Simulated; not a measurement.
Computed order of ionisation of rubidium. At each step one electron was removed from each of the four highest sub-shells of the ion before, moves of one valence electron (up to charge 6) and the configuration listed by NIST were tried, and the lowest configuration was kept. Code: a radial shooting solver on a logarithmic mesh with Libxc functionals. Model: scalar-relativistic Kohn-Sham, BLYP, spin-polarised, spherical densities, finite nucleus; Fermi nuclear charge, rms radius of each element as measured or else 0.836 A^(1/3) + 0.57 fm. Open shells are filled with parallel spins first.

species  lowest configuration found  NIST configuration  margin to the next tried (eV)  IE (eV)  NIST IE (eV)       kind
Rb                         [Kr] 5s1                same                          1.632    4.279         4.177       exp.
Rb+                            [Kr]                same                         16.310   27.197        27.290       exp.
Rb2+              [Ar] 3d10 4s2 4p5                same                         16.676   39.175        39.247  semi-emp.
Rb3+              [Ar] 3d10 4s2 4p4                same                         17.323   51.828          52.2  semi-emp.
Rb4+              [Ar] 3d10 4s2 4p3                same                         17.979   68.874          68.4     theory
Rb5+              [Ar] 3d10 4s2 4p2                same                         14.818   83.434            83     theory
Rb6+              [Ar] 3d10 4s2 4p1                same                         16.308   98.315         98.67  semi-emp.
Rb7+                  [Ar] 3d10 4s2                same                         18.146   133.84         132.8  semi-emp.
Rb8+                  [Ar] 3d10 4s1                same                         97.161   152.71        150.63       exp.
Rb9+                      [Ar] 3d10                same                         100.61   276.86         277.1       exp.
Rb10+                      [Ar] 3d9                same                         121.00   316.46           313     theory
Rb11+                      [Ar] 3d8                same                         120.54   357.65           356     theory
Rb12+                      [Ar] 3d7                same                         119.85   400.33           400     theory
Rb13+                      [Ar] 3d6                same                         118.92   444.41           443     theory

Reference values: NIST Atomic Spectra Database (exp. = measured, semi-emp. = semi-empirical, theory = theoretical value adopted there). Open shells are spherical and high-spin; term and fine-structure splittings are not resolved.

Cost: 15 timed runs behind this needed 0.1 to 2.6 s of wall time each (median 0.13 s), on one thread (processor not recorded).
